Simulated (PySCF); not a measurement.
**Basis-set dependence of population analyses: `[H]/N=C\C(=C)[SiH2]F`**

C3H6FNSi.
SMILES with atom numbers: `[H]/[N:4]=[CH:3]\[C:2](=[CH2:1])[SiH2:5][F:6]` (hydrogens: H7, H8 on C1; H9 on C3; H10 on N4; H11, H12 on Si5)

Geometry (PBE0-D3(BJ)/def2-SVP, Å), atoms numbered from 1 in this order:
```xyz
12
C3H6FNSi angstrom
C     -0.0036    1.6499   -1.1003
C     -0.3192    0.5705   -0.3628
C     -1.7147    0.0818   -0.3403
N     -2.2229   -0.7994    0.4203
Si     1.0371   -0.3430    0.5478
F      0.5209   -0.6821    2.0596
H      1.0102    2.0614   -1.1311
H     -0.7602    2.1705   -1.7003
H     -2.3852    0.5622   -1.0773
H     -1.5331   -1.1607    1.0893
H      2.2455    0.5209    0.6293
H      1.3482   -1.6498   -0.0950
```

PBE0 throughout (PySCF), one geometry, spherical d and f functions. Geometry: PBE0-D3(BJ)/def2-SVP, one conformer, isolated molecule. The first 7 of 11 kinds of atom are listed.

Mulliken charges (e):

```csv
basis,functions,C1,C2,C3,N4,Si5,F6,H7
STO-3G,40,-0.154,-0.193,+0.014,-0.304,+0.701,-0.244,+0.082
6-31G,70,-0.331,-0.288,+0.014,-0.487,+0.970,-0.469,+0.179
pcSseg-0,70,-0.330,-0.707,+0.112,-0.579,+1.134,-0.497,+0.240
6-31G*,100,-0.395,-0.120,+0.022,-0.535,+0.734,-0.414,+0.192
cc-pVDZ,118,+0.024,-0.267,+0.039,-0.159,+0.592,-0.332,+0.054
def2-SVP,118,-0.036,-0.312,0.000,-0.138,+0.730,-0.358,+0.065
aug-cc-pVDZ,196,+0.551,+0.727,+0.516,-0.387,+0.117,-0.622,-0.560
"6-311+G(2d,p)",206,-0.676,+0.564,-0.320,-0.341,+0.726,-0.441,+0.148
def2-TZVP,228,-0.256,+0.002,-0.141,-0.286,+0.467,-0.335,+0.144
cc-pVTZ,268,-0.228,-0.094,-0.050,-0.246,+0.492,-0.305,+0.126
IGLO-III,279,-0.226,-0.149,+0.041,-0.440,+1.099,-0.512,+0.111
pcSseg-2,307,-0.059,-0.250,+0.105,-0.245,+0.871,-0.424,+0.073
```

IAO charges (e):

| basis | functions | C1 | C2 | C3 | N4 | Si5 | F6 | H7 |
| --- | --- | --- | --- | --- | --- | --- | --- | --- |
| STO-3G | 40 | -0.225 | -0.306 | -0.038 | -0.288 | +0.880 | -0.362 | +0.131 |
| 6-31G | 70 | -0.254 | -0.296 | +0.013 | -0.397 | +0.909 | -0.504 | +0.160 |
| pcSseg-0 | 70 | -0.234 | -0.321 | +0.015 | -0.379 | +0.922 | -0.491 | +0.153 |
| 6-31G* | 100 | -0.243 | -0.326 | +0.042 | -0.409 | +1.046 | -0.523 | +0.154 |
| cc-pVDZ | 118 | -0.251 | -0.316 | +0.038 | -0.405 | +1.030 | -0.522 | +0.155 |
| def2-SVP | 118 | -0.239 | -0.322 | +0.040 | -0.401 | +1.046 | -0.521 | +0.150 |
| aug-cc-pVDZ | 196 | -0.260 | -0.315 | +0.042 | -0.430 | +1.040 | -0.534 | +0.160 |
| 6-311+G(2d,p) | 206 | -0.258 | -0.325 | +0.043 | -0.430 | +1.069 | -0.539 | +0.160 |
| def2-TZVP | 228 | -0.257 | -0.328 | +0.044 | -0.428 | +1.082 | -0.540 | +0.160 |
| cc-pVTZ | 268 | -0.259 | -0.324 | +0.043 | -0.426 | +1.068 | -0.536 | +0.160 |
| IGLO-III | 279 | -0.259 | -0.327 | +0.043 | -0.431 | +1.078 | -0.540 | +0.161 |
| pcSseg-2 | 307 | -0.257 | -0.329 | +0.044 | -0.430 | +1.080 | -0.540 | +0.160 |

Hirshfeld charges (e):

```csv
basis,functions,C1,C2,C3,N4,Si5,F6,H7
STO-3G,40,-0.047,-0.097,+0.046,-0.201,+0.460,-0.164,+0.026
6-31G,70,-0.052,-0.099,+0.043,-0.224,+0.419,-0.231,+0.058
pcSseg-0,70,-0.054,-0.099,+0.038,-0.213,+0.447,-0.220,+0.051
6-31G*,100,-0.050,-0.095,+0.045,-0.228,+0.400,-0.196,+0.057
cc-pVDZ,118,-0.056,-0.097,+0.040,-0.211,+0.409,-0.189,+0.054
def2-SVP,118,-0.057,-0.097,+0.041,-0.218,+0.419,-0.191,+0.054
aug-cc-pVDZ,196,-0.062,-0.105,+0.036,-0.226,+0.432,-0.204,+0.058
"6-311+G(2d,p)",206,-0.057,-0.108,+0.035,-0.228,+0.434,-0.205,+0.058
def2-TZVP,228,-0.058,-0.102,+0.037,-0.226,+0.422,-0.196,+0.057
cc-pVTZ,268,-0.059,-0.100,+0.039,-0.223,+0.418,-0.192,+0.057
IGLO-III,279,-0.062,-0.101,+0.034,-0.229,+0.423,-0.194,+0.057
pcSseg-2,307,-0.060,-0.103,+0.037,-0.228,+0.431,-0.200,+0.058
```

ESP-fitted charges (e):

| basis | functions | C1 | C2 | C3 | N4 | Si5 | F6 | H7 |
| --- | --- | --- | --- | --- | --- | --- | --- | --- |
| STO-3G | 40 | -0.374 | -0.091 | +0.344 | -0.635 | +0.618 | -0.220 | +0.142 |
| 6-31G | 70 | -0.388 | -0.287 | +0.500 | -0.826 | +0.847 | -0.416 | +0.192 |
| pcSseg-0 | 70 | -0.411 | -0.348 | +0.505 | -0.826 | +0.966 | -0.408 | +0.202 |
| 6-31G* | 100 | -0.379 | -0.168 | +0.360 | -0.717 | +0.579 | -0.279 | +0.188 |
| cc-pVDZ | 118 | -0.350 | -0.176 | +0.342 | -0.666 | +0.570 | -0.287 | +0.175 |
| def2-SVP | 118 | -0.343 | -0.212 | +0.385 | -0.703 | +0.637 | -0.299 | +0.174 |
| aug-cc-pVDZ | 196 | -0.368 | -0.188 | +0.388 | -0.734 | +0.574 | -0.291 | +0.185 |
| 6-311+G(2d,p) | 206 | -0.388 | -0.182 | +0.381 | -0.742 | +0.591 | -0.299 | +0.191 |
| def2-TZVP | 228 | -0.385 | -0.167 | +0.372 | -0.729 | +0.574 | -0.286 | +0.188 |
| cc-pVTZ | 268 | -0.370 | -0.173 | +0.362 | -0.705 | +0.569 | -0.279 | +0.183 |
| IGLO-III | 279 | -0.367 | -0.170 | +0.372 | -0.729 | +0.548 | -0.279 | +0.183 |
| pcSseg-2 | 307 | -0.391 | -0.183 | +0.391 | -0.745 | +0.629 | -0.308 | +0.190 |

**Question.** Which scheme is steadiest as the basis changes?

**Answer.** Largest range over the bases for any column: Hirshfeld 0.07 e, IAO 0.20 e, ESP-fitted 0.42 e, Mulliken 1.43 e. Hirshfeld charges move least and Mulliken charges most, counted in e. Without the minimal STO-3G basis the ranges are Hirshfeld 0.05, IAO 0.17, ESP-fitted 0.42, Mulliken 1.43 e.

**Question.** How much do the charges still move between the two largest bases, IGLO-III and pcSseg-2?

**Answer.** At most, over all atoms: Mulliken 0.228 e, IAO 0.003 e, Hirshfeld 0.008 e, ESP-fitted 0.082 e.

**Question.** What do the same runs give for the total energy, the frontier levels and the dipole moment?

**Answer.** 
```
        basis  energy (Eh)  HOMO (eV)  LUMO (eV)  μ (D)
       STO-3G    -554.6339      -4.91       1.46   2.68
        6-31G    -561.4616      -7.37      -1.59   4.23
     pcSseg-0    -560.6227      -7.42      -1.79   4.12
       6-31G*    -561.5767      -7.53      -1.47   3.50
      cc-pVDZ    -561.6105      -7.59      -1.58   3.33
     def2-SVP    -561.3066      -7.60      -1.67   3.43
  aug-cc-pVDZ    -561.6365      -7.82      -1.84   3.63
6-311+G(2d,p)    -561.7002      -7.86      -1.87   3.68
    def2-TZVP    -561.7274      -7.81      -1.82   3.54
      cc-pVTZ    -561.7165      -7.76      -1.76   3.44
     IGLO-III    -561.7332      -7.84      -1.85   3.58
     pcSseg-2    -561.7333      -7.83      -1.87   3.67
```

The dipole is fixed by the density alone, so its range of 1.55 D shows that the density itself changes with the basis, not only its division among atoms.

Time and hardware: 12 timed runs behind this (inputs of 12 atoms) took 2.2 to 50 s of wall time each (median 19 s), on one thread of Arm Neoverse V1 or Intel Xeon 6975P-C. Of these: PBE0/STO-3G NMR shielding, 2.2 s; PBE0/pcSseg-0 NMR shielding, 6.2 s; PBE0/def2-SVP NMR shielding, 11 s; PBE0/6-311+G(2d,p) NMR shielding, 26 s; PBE0/IGLO-III NMR shielding, 39 s; PBE0/pcSseg-2 NMR shielding, 50 s. The times give a sense of scale, and aren't a controlled comparison. The hosts were shared with other jobs, which can slow a run.
